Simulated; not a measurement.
The iridium ion Ir3+, configuration [Xe] 4f14 5d5.5 6p0.5 (fractional occupations, a model configuration).

Method: scalar-relativistic Kohn-Sham, exchange-only B88, spin-polarised, spherical densities, point nucleus; open shells are filled with parallel spins first (spin-orbit coupling, left out, can overturn this in heavy ions); computed with a radial shooting solver on a logarithmic mesh with Libxc functionals.

Energy parts (eV):
| part | energy |
|---|---|
| total | -484968.58 |
| kinetic | 539453.30 |
| electron-nucleus | -1201248.94 |
| Hartree | 186134.34 |
| exchange | -9307.27 |

Orbitals (lengths in bohr, moments of r in powers of bohr; <r^-3> diverges for s and p1/2; r(90%) holds 90 % of the orbital's charge):
[
 {"orbital": "1s up", "occ.": "1", "eigenvalue (eV)": "-76179.54", "<r^-3>": "-", "r(90%)": "0.0318", "<1/r>": "92.26", "<r^4>": "4.804e-07"},
 {"orbital": "1s down", "occ.": "1", "eigenvalue (eV)": "-76179.54", "<r^-3>": "-", "r(90%)": "0.0318", "<1/r>": "92.26", "<r^4>": "4.803e-07"},
 {"orbital": "2s up", "occ.": "1", "eigenvalue (eV)": "-13353.81", "<r^-3>": "-", "r(90%)": "0.114", "<1/r>": "21.60", "<r^4>": "0.00007116"},
 {"orbital": "2s down", "occ.": "1", "eigenvalue (eV)": "-13353.49", "<r^-3>": "-", "r(90%)": "0.114", "<1/r>": "21.60", "<r^4>": "0.00007116"},
 {"orbital": "2p up", "occ.": "3", "eigenvalue (eV)": "-11604.30", "<r^-3>": "23050", "r(90%)": "0.108", "<1/r>": "19.36", "<r^4>": "0.00005700"},
 {"orbital": "2p down", "occ.": "3", "eigenvalue (eV)": "-11604.04", "<r^-3>": "23060", "r(90%)": "0.108", "<1/r>": "19.36", "<r^4>": "0.00005700"},
 {"orbital": "3s up", "occ.": "1", "eigenvalue (eV)": "-3148.420", "<r^-3>": "-", "r(90%)": "0.279", "<1/r>": "8.006", "<r^4>": "0.002590"},
 {"orbital": "3s down", "occ.": "1", "eigenvalue (eV)": "-3148.307", "<r^-3>": "-", "r(90%)": "0.279", "<1/r>": "8.006", "<r^4>": "0.002589"},
 {"orbital": "3p up", "occ.": "3", "eigenvalue (eV)": "-2637.009", "<r^-3>": "5221", "r(90%)": "0.286", "<1/r>": "7.338", "<r^4>": "0.002822"},
 {"orbital": "3p down", "occ.": "3", "eigenvalue (eV)": "-2636.881", "<r^-3>": "5221", "r(90%)": "0.286", "<1/r>": "7.338", "<r^4>": "0.002822"},
 {"orbital": "3d up", "occ.": "5", "eigenvalue (eV)": "-2074.522", "<r^-3>": "657.7", "r(90%)": "0.269", "<1/r>": "6.918", "<r^4>": "0.002172"},
 {"orbital": "3d down", "occ.": "5", "eigenvalue (eV)": "-2074.296", "<r^-3>": "657.6", "r(90%)": "0.269", "<1/r>": "6.918", "<r^4>": "0.002172"},
 {"orbital": "4s up", "occ.": "1", "eigenvalue (eV)": "-697.4923", "<r^-3>": "-", "r(90%)": "0.607", "<1/r>": "3.420", "<r^4>": "0.05916"},
 {"orbital": "4s down", "occ.": "1", "eigenvalue (eV)": "-697.1707", "<r^-3>": "-", "r(90%)": "0.607", "<1/r>": "3.419", "<r^4>": "0.05914"},
 {"orbital": "4p up", "occ.": "3", "eigenvalue (eV)": "-529.7872", "<r^-3>": "1239", "r(90%)": "0.654", "<1/r>": "3.095", "<r^4>": "0.07909"},
 {"orbital": "4p down", "occ.": "3", "eigenvalue (eV)": "-529.4815", "<r^-3>": "1239", "r(90%)": "0.654", "<1/r>": "3.095", "<r^4>": "0.07898"},
 {"orbital": "4d up", "occ.": "5", "eigenvalue (eV)": "-324.0099", "<r^-3>": "135.3", "r(90%)": "0.715", "<1/r>": "2.766", "<r^4>": "0.1122"},
 {"orbital": "4d down", "occ.": "5", "eigenvalue (eV)": "-323.6463", "<r^-3>": "135.3", "r(90%)": "0.715", "<1/r>": "2.767", "<r^4>": "0.1116"},
 {"orbital": "4f up", "occ.": "7", "eigenvalue (eV)": "-95.3477", "<r^-3>": "24.95", "r(90%)": "0.871", "<1/r>": "2.313", "<r^4>": "0.2667"},
 {"orbital": "4f down", "occ.": "7", "eigenvalue (eV)": "-94.7485", "<r^-3>": "25.11", "r(90%)": "0.863", "<1/r>": "2.322", "<r^4>": "0.2546"},
 {"orbital": "5s up", "occ.": "1", "eigenvalue (eV)": "-131.9321", "<r^-3>": "-", "r(90%)": "1.40", "<1/r>": "1.377", "<r^4>": "1.664"},
 {"orbital": "5s down", "occ.": "1", "eigenvalue (eV)": "-129.2209", "<r^-3>": "-", "r(90%)": "1.39", "<1/r>": "1.391", "<r^4>": "1.612"},
 {"orbital": "5p up", "occ.": "3", "eigenvalue (eV)": "-88.5643", "<r^-3>": "199.9", "r(90%)": "1.63", "<1/r>": "1.171", "<r^4>": "3.066"},
 {"orbital": "5p down", "occ.": "3", "eigenvalue (eV)": "-85.1239", "<r^-3>": "206.3", "r(90%)": "1.62", "<1/r>": "1.186", "<r^4>": "2.966"},
 {"orbital": "5d up", "occ.": "5", "eigenvalue (eV)": "-39.3488", "<r^-3>": "12.90", "r(90%)": "2.31", "<1/r>": "0.8439", "<r^4>": "12.03"},
 {"orbital": "5d down", "occ.": "0.5", "eigenvalue (eV)": "-35.1298", "<r^-3>": "13.23", "r(90%)": "2.33", "<1/r>": "0.8486", "<r^4>": "12.57"},
 {"orbital": "6p up", "occ.": "0.5", "eigenvalue (eV)": "-23.9117", "<r^-3>": "29.63", "r(90%)": "4.08", "<1/r>": "0.4455", "<r^4>": "118.7"},
 {"orbital": "6p down", "occ.": "0", "eigenvalue (eV)": "-21.0687", "<r^-3>": "25.32", "r(90%)": "4.30", "<1/r>": "0.4213", "<r^4>": "146.1"}
]

The highest occupied level is 6p up at -23.912 eV. Spin moment in Bohr magnetons: 5. The density falls to 0.001 e/bohr^3 at r = 3.69 bohr.

Timing: the calculation behind this took 0.33 s of wall time on one thread (processor not recorded).
